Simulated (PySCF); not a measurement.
B(F)3(OH2) (BF₃H₂O), SMILES FB(F)F.O (of its parts, which are bonded in the computed structure), neutral, multiplicity 1.

The structure is a stationary point at B3LYP-D3(BJ)/def2-SVP.

Computed with CAM-B3LYP/def2-TZVP (PySCF).

Computed frontier levels, gap, dipole moment and polarisability:
| Item | Value |
|---|---|
| highest occupied level | -12.54 eV |
| lowest empty level | 0.45 eV |
| orbital gap | 12.99 eV |
| dipole moment | 4.45 D |
| quadrupole, principal values (traceless, Buckingham form, about the centre of nuclear charge) | -7.17, -2.27, 9.45 D·Å |
| mean static polarisability | 22.0 bohr³ (3.26 Å³) |
| polarisability, principal values | 20.6, 22.3, 23.1 bohr³ |
